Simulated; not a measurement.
Results of a calculation; reference values are marked as such.
Orbital eigenvalues (eV) of the nobelium ion No3+, [Rn] 5f13, of relativity; Dirac values are averaged over j with weights 2j + 1. Spin-unpolarised spherical Kohn-Sham, PBE, point nucleus unless stated (finite: rms radius 5.8989 fm), a radial shooting solver on a logarithmic mesh with Libxc functionals. A level marked "c x" has the speed of light scaled by that factor and shares open shells by 2j + 1; other Dirac levels either fill j = l - 1/2 first or share by 2j + 1.

shell  non-rel.
3p      -5443.1
3d      -4843.3
4s      -1546.6
4p      -1392.9
4d      -1104.8
4f      -701.14
5s      -358.33
5p      -294.84
5d      -181.56
6s      -68.025
6p      -50.262
5f      -45.881

Give the values at the level "Dirac, c x 10".

Answer. 
shell  Dirac, c x 10  change of magnitude (%)
3p           -5448.5                    +0.10
3d           -4843.3                    0.00
4s           -1550.2                    +0.23
4p           -1394.4                    +0.11
4d           -1104.8                    0.00
4f           -700.66                    -0.07
5s           -359.30                    +0.27
5p           -295.20                    +0.12
5d           -181.53                    -0.02
6s           -68.178                    +0.23
6p           -50.298                    +0.07
5f           -45.785                    -0.21

Of two timed runs behind this, the shorter took 0.13 s of wall time and the longer 0.21 s, on one thread (processor not recorded).
